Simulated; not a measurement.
Values are calculated unless marked as measured or tabulated.
Q: These are the eigenvalues of the occupied orbitals of an atom or ion with whole-number occupations (hartree). Code: a radial shooting solver on a logarithmic mesh with Libxc functionals. Model: Dirac Kohn-Sham, BLYP, spin-unpolarised, spherical densities, finite nucleus; Fermi nuclear charge, rms radius of each element as measured or else 0.836 A^(1/3) + 0.57 fm.

1s1/2: -6376.140
2s1/2: -1273.121
2p1/2: -1238.304
2p3/2: -913.6681
3s1/2: -337.7960
3p1/2: -320.9529
3p3/2: -243.1319
3d3/2: -216.6787
3d5/2: -202.7742
4s1/2: -94.69060
4p1/2: -86.55884
4p3/2: -64.72325
4d3/2: -52.00750
4d5/2: -48.34652
4f5/2: -31.61807
4f7/2: -30.55816
5s1/2: -23.94593
5p1/2: -20.39625
5p3/2: -14.33931
5d3/2: -9.15934
5d5/2: -8.28534
6s1/2: -4.48553
6p1/2: -3.29216
5f5/2: -2.31576
6p3/2: -2.16949
5f7/2: -2.15070
6d3/2: -0.87374
7s1/2: -0.86281
6d5/2: -0.79231

Which element is it, and in what charge state? The configuration may be excited. Open shells, if any, fill j = l - 1/2 first.

A: Z = 108, hassium, charge +2: Hs2+ in [Rn] 5f14 6d5 7s1. The list shows which subshells hold electrons but not how many an open one holds; the 1s level, -6376.1 hartree, gives Z - s = 112.9 by -(Z - s)^2/2, which with screening and relativity narrows Z to a few neighbours, and the depths of the outer levels then fix element, charge and occupations together.

Timing: the calculation behind this took 0.28 s (wall time) on one thread (processor not recorded).
